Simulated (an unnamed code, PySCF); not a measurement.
C2H10AlNSi, singlet, at a GFN2-xTB geometry (such geometries of metal compounds can be far from the true shape). Base run: CASSCF(2,4)/STO-3G in PySCF.

Here is a job for PySCF.
```python
from pyscf import gto, scf, mcscf
import numpy

mol = gto.M(
    atom='''
Si    2.266188   -0.403656    0.410488
N     0.754921    0.453385    0.387162
Al   -0.946628    0.170547   -0.171028
C    -1.400100   -1.572053   -1.017148
C    -2.219254    1.676022    0.131421
H     2.719329   -0.565046    1.800637
H     2.039518   -1.703031   -0.219780
H     3.278902    0.368853   -0.325324
H     0.858456    1.373126    0.807925
H    -2.455047   -1.654092   -1.294960
H    -0.813794   -1.741535   -1.925801
H    -1.175672   -2.410373   -0.350152
H    -3.212475    1.465115   -0.274943
H    -2.352387    1.897010    1.195570
H    -1.875617    2.606535   -0.332403
''',
    basis='sto-3g',
    charge=0,
    spin=0,
    verbose=3,
)

mf = scf.RHF(mol)
mf.kernel()
mc = mcscf.CASSCF(mf, 4, 2)
mc.fix_spin_(ss=0.0)
mc.kernel()
occ = numpy.linalg.eigvalsh(mc.fcisolver.make_rdm1(mc.ci, mc.ncas, mc.nelecas))[::-1]
ss = mc.fcisolver.spin_square(mc.ci, mc.ncas, mc.nelecas)[0]
print('natural occupations', occ.round(4), ' <S^2>', round(ss, 4))
```

Programs used: unnamed code, PySCF; a row that names a program was run with it.

Each row names what was changed in the base input (with any setting that the change needs).

```csv
change,ΔE vs base (kcal/mol),natural occupations,<S^2> of the state
base,0.000,1.99 0.01 0.00 0.00,0.00
conv_tol = 1e-5,0.006,1.99 0.01 0.00 0.00,0.00
"active space = 8 electrons, 6 orbitals",-7.18,2.00 2.00 1.99 1.98 0.02 0.01,0.00
"active space = 8 electrons, 8 orbitals",-24.29,1.99 1.98 1.98 1.98 0.03 0.02 0.01 0.01,0.00
orbitals = fixed (CASCI); correction = SC-NEVPT2,-138.7,2.00 0.00 0.00 0.00,0.00
correction = SC-NEVPT2,…,1.99 0.01 0.00 0.00,0.00
code = unnamed,…,-,-
start = MP2 natural orbitals,0.000,1.99 0.01 0.00 0.00,0.00
"active space = 6 electrons, 6 orbitals",…,…,0.00
"code = unnamed; correction = SC-NEVPT2, all electrons",-139.4,-,-
"active space = 4 electrons, 3 orbitals",-0.77,2.00 1.98 0.02,0.00
```

Complete the blanks.


- correction = SC-NEVPT2, ΔE vs base (kcal/mol): -137.8
- code = unnamed, ΔE vs base (kcal/mol): -3.91
- active space = 6 electrons, 6 orbitals, ΔE vs base (kcal/mol): -14.48
- active space = 6 electrons, 6 orbitals, natural occupations: 1.99 1.98 1.98 0.03 0.01 0.01

Active orbitals are taken around the Fermi level unless the row says otherwise; CASSCF can end in different local minima, and two programs can end on different orbitals. State-averaged rows give the lowest state.

The unnamed code warned in this series: the state or the total is in doubt.
